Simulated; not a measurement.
A set of 12 reactions (group exchange), with CCSD(T)/CBS values in kJ/mol:

```json
{"reaction": "`C[O][GeH2][CH3]` + `[AlH3]` → `C[O][GeH2][AlH2]` + CH₄", "ΔE": "-30.9"}
{"reaction": "`[BH2][SnH2][BH]F` + `NC(O)O` → `[BH2][SnH2][OH]` + `NC(O)BF`", "ΔE": "-49.5"}
{"reaction": "`C[O][GeH2][CH3]` + `CB(O)O` → `[CH3][GeH2][B](O)O` + `COC`", "ΔE": "127.0"}
{"reaction": "`BC([SiH3])C#C` + SiH₄ → `C#CC([SiH3])[SiH3]` + BH₃", "ΔE": "22.4"}
{"reaction": "`CB[SiH2][SiH2][AlH2]` + `[GaH3]` → `[AlH2][SiH2][SiH2][GaH2]` + `BC`", "ΔE": "-39.4"}
{"reaction": "`C[CH2][AlH][TeH]` + CH₄ → `[CH3][AlH][TeH]` + `CC`", "ΔE": "-5.2"}
{"reaction": "`C=C[NH][InH2]` + `C=C(C)F` → `C=[C](F)[InH2]` + `C=CNC`", "ΔE": "103.2"}
{"reaction": "`[BH2][SnH2][BH]F` + SiH₄ → `[BH2][SnH2][SiH3]` + `BF`", "ΔE": "-45.2"}
{"reaction": "`BrC[SiH2]Br` + `C=[N][AlH][CH2]C` → `C=[N][AlH][SiH2]Br` + `CCCBr`", "ΔE": "7.3"}
{"reaction": "`[SiH3]C#[C][GeH3]` + `BC=O` → `O=CB[SiH3]` + `C#[C][GeH3]`", "ΔE": "47.1"}
{"reaction": "`CC(C)BO` + `O[SiH2]F` → `OB[SiH](O)F` + `CCC`", "ΔE": "26.5"}
{"reaction": "`CCB(F)Br` + `C=C(F)F` → `CCB(F)F` + `C=C(F)Br`", "ΔE": "-72.2"}
```

Computed with an electronic-structure code on PBE0-D4/def2-TZVP structures; ΔE is electronic, products minus reactants. CCSD(T)/CBS is the MP2 limit (def2-TZVPP, def2-QZVPP) plus CCSD(T) − MP2 in def2-TZVPP, frozen cores. This one scheme is used for every species. Functionals use def2-TZVPP. B3LYP here is the variant with VWN-RPA as its local correlation; programs differ in this. def2 core potentials past Kr. For Br, Ga, Ge, In, Sn, Te outer-core shells are correlated without core-valence functions, which leaves a few kJ/mol of doubt a bond. Scalar relativity is left out up to krypton. Each species was taken in one conformer, which may not be the lowest.

Problem. Give the mean, mean absolute and largest difference (level minus CCSD(T)/CBS, kJ/mol) for: PBE-D4, r2SCAN-D4, PBE0-D4, ωB97X-V, ωB97M-V, PBE, B3LYP, HF/def2-TZVPP, MP2/def2-TZVPP, CCSD/def2-TZVPP, CCSD(T)/def2-TZVPP, HF/def2-QZVPP, MP2/def2-QZVPP, HF/CBS(def2). (An estimate is asked.)

Solution. Computed: 
| level | mean | mean absolute | largest |
| --- | --- | --- | --- |
| PBE-D4 | -3.3 | 8.7 | -15.7 |
| r2SCAN-D4 | 0.1 | 4.0 | -8.0 |
| PBE0-D4 | -2.0 | 6.8 | 10.6 |
| ωB97X-V | -0.1 | 3.7 | -8.8 |
| ωB97M-V | 1.8 | 3.4 | -8.5 |
| PBE | -3.7 | 9.2 | -15.7 |
| B3LYP | -2.6 | 4.9 | -10.5 |
| HF/def2-TZVPP | 0.2 | 7.2 | -15.1 |
| MP2/def2-TZVPP | 2.5 | 3.7 | 8.9 |
| CCSD/def2-TZVPP | 0.3 | 2.1 | 6.4 |
| CCSD(T)/def2-TZVPP | 0.4 | 1.7 | 6.0 |
| HF/def2-QZVPP | 0.5 | 6.9 | -14.2 |
| MP2/def2-QZVPP | 2.3 | 4.5 | 9.0 |
| HF/CBS(def2) | 0.5 | 6.9 | 14.2 |

The largest T1 diagnostic in the set is 0.021, for `BC=O` (customary mark 0.02).

CCSD(T)/CBS is a level of theory with its own doubt, and the functionals carry their triple-zeta basis error, so these figures describe this set and don't rank the functionals.

Wall times of runs on species here (4 to 15 atoms): PBE-D4/def2-TZVPP single point (44 runs), 0.3 to 4.2 s each; r2SCAN-D4/def2-TZVPP single point (44 runs), 0.6 to 8.5 s each; B97M-V/def2-TZVPP single point (37 runs), 1 to 16 s each; wB97M-V/def2-TZVPP single point (44 runs), 0.9 to 21 s each; PBE0-D4/def2-TZVP relaxation (44 runs), 0.85 s to 3.2 min each; PBE0-D4/def2-TZVP vibrational analysis (36 runs), 1.7 s to 5.3 min each. They ran on 2 to 4 threads of various AMD EPYC, Arm Neoverse and Intel Xeon processors (where recorded). Some hosts were shared, so the times are rough. The program was a development build.
